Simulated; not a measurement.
Consider the redistribution: `[F][GeH]([F])[Cl]` + `C[O][In]([Cl])[Br]` → `C[O][GeH]([F])[F]` + `[Cl][In]([Cl])[Br]`.

Isolated molecules relaxed with PBE0-D4/def2-TZVP; ΔE leaves out vibrations. CBS: MP2 limit from def2 TZ/QZ plus the TZ coupled-cluster correction, frozen cores. DFT in def2-TZVPP. Elements past krypton have def2 core potentials. For Br, Ge, In outer-core shells are correlated without core-valence functions, which leaves a few kJ/mol of doubt a bond. Scalar relativity is left out up to krypton. One conformer a species, not always the lowest.

Q: Is it downhill or uphill in electronic energy at CCSD(T)/CBS, and by how much? (An estimate is asked.)

A: the program gave: Downhill: ΔE = -63.5 kJ/mol.

Q: What do these levels give: PBE0-D4, PBE0, r2SCAN0, HF/def2-SVP, CCSD/def2-SVP, MP2/CBS(def2)? (An estimate is asked.)

A: The calculation gave: PBE0-D4 -63.4, PBE0 -63.4, r2SCAN0 -68.1, HF/def2-SVP -91.1, CCSD/def2-SVP -74.8, MP2/CBS(def2) -63.5 kJ/mol.

Largest T1 diagnostic among the species: 0.014.

Leaving LDA and LC-ωPBE aside and taking each functional with its dispersion term where it has one, the values, not all of them listed here, spread over 19.1 kJ/mol, from BHLYP-D4 to PBE-D4. From PBE to PBE0 (25 % exact exchange), in def2-TZVPP and without D4, ΔE moves by −9.3 kJ/mol. At CCSD(T), def2-SVP lies −9.0 kJ/mol from the extrapolated value and def2-TZVPP −1.7 kJ/mol.

Wall-clock times of runs on species here (4 to 9 atoms): PBE-D4/def2-TZVPP single point (4 runs), 2.1 to 4.2 s each on 2 to 4 threads; PBE0-D4/def2-TZVP vibrational analysis (4 runs), 49 s to 3.4 min each on 2 to 4 threads, plus one NVIDIA H100 GPU for one of the runs. They ran on AMD EPYC 7R13 or Arm Neoverse N1 (where recorded). Some hosts and some GPUs were shared, and the program was a development build.
